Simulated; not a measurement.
Reactions of `CN=C=[Se]`.

Isolated molecules relaxed with PBE0-D4/def2-TZVP; ΔE leaves out vibrations. CCSD(T)/CBS adds triple-zeta CCSD(T) − MP2 to the extrapolated MP2 energy (def2 sets, frozen cores). This one scheme is used for every species, atoms too. DFT in def2-TZVPP. B3LYP here is the variant with VWN-RPA as its local correlation; programs differ in this. Open shells (•) are unrestricted, without spin–orbit coupling. Spin–orbit coupling would lower the free atoms: a little for C; clearly for Se. For Se outer-core shells are correlated without core-valence functions, so the limit isn't a true one: a few kJ/mol of doubt a bond, and 10 to 20 or more in all where bonds break to atoms. Scalar relativity is left out up to krypton. Each species was taken in one conformer, which may not be the lowest.

```tsv
reaction	CCSD(T)/CBS(def2) (kJ/mol)
`CN=C=[Se]` + `NBCN` → `CNBCN` + `N=C=[Se]`	19
`CN=C=[Se]` → `C[Se]C#N`	4
`CN=C=[Se]` → `[CH2]` (triplet) + `N=C=[Se]`	?
`CN=C=[Se]` + `FC1N[SiH2]1` → `CN1[SiH2]C1F` + `N=C=[Se]`	?
`CN=C=[Se]` → `N#CC[SeH]`	4
`CN=C=[Se]` → 2 C• + 3 H• + N• + Se•	2724
`CN=C=[Se]` → `[SeH]C1=NC1`	159
```

Question: Fill in the missing values. (Best estimate.)

Answer: Computed: `CN=C=[Se]` → `[CH2]` (triplet) + `N=C=[Se]`: +422.8 kJ/mol; `CN=C=[Se]` + `FC1N[SiH2]1` → `CN1[SiH2]C1F` + `N=C=[Se]`: +10.4 kJ/mol.

Largest T1 diagnostic: 0.016, for `N=C=[Se]`.

Wall times of runs on species here (3 to 14 atoms): PBE0-D4/def2-TZVPP single point (10 runs), 0.5 to 3.7 s each on 2 to 4 threads; PBE0-D4/def2-TZVP vibrational analysis (8 runs), 1.9 s to 2.8 min each on 2 threads. They ran on various AMD EPYC, Arm Neoverse and Intel Xeon processors. The hosts were shared, and the program was a development build.
